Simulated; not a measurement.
The numbers below are computed, except where a source is named.
Effect of the nuclear size on the rutherfordium ion Rf2+, [Rn] 5f14 7s2. Code: a radial shooting solver on a logarithmic mesh with Libxc functionals. Model: Dirac Kohn-Sham, PBE, spin-unpolarised, spherical densities, finite nucleus; Fermi nuclear charge, rms radius 5.95 fm. The rms radius is varied about that value; shifts are against it.

rms radius (fm),total energy shift (eV),density at nucleus (e/bohr^3),1s1/2 shift (meV),2s1/2 shift (meV),5p1/2 shift (meV),6s1/2 shift (meV),6p1/2 shift (meV),7s1/2 shift (meV),7p1/2 (empty) shift (meV)
5.3519,-228,1.865e+07,-84400,-16300,-33.3,-60.3,-1.54,-6.52,1.36
5.5484,-154,1.814e+07,-57100,-11000,-22.5,-40.7,-1.05,-4.41,0.918
5.9532,0,1.719e+07,0.000,0.000,0.000,0.000,0.000,0.000,0.000
6.4771,203,1.612e+07,75300,14500,29.8,53.6,1.41,5.81,-1.21
6.8402,347,1.546e+07,128000,24800,51.0,91.4,2.42,9.89,-2.05

Slopes of the eigenvalues against <r^2> in GHz/fm^2, as finite differences over the two radii next to the reference (eigenvalue slopes, not the field-shift constants of lines): 1s1/2 2870000, 2s1/2 553000, 5p1/2 1130, 6s1/2 2040, 6p1/2 53.2, 7s1/2 221, 7p1/2 (empty) -46.0.

Run times: 5 timed runs behind this needed 0.17 to 0.19 s of wall time each (median 0.18 s), on one thread (processor not recorded).
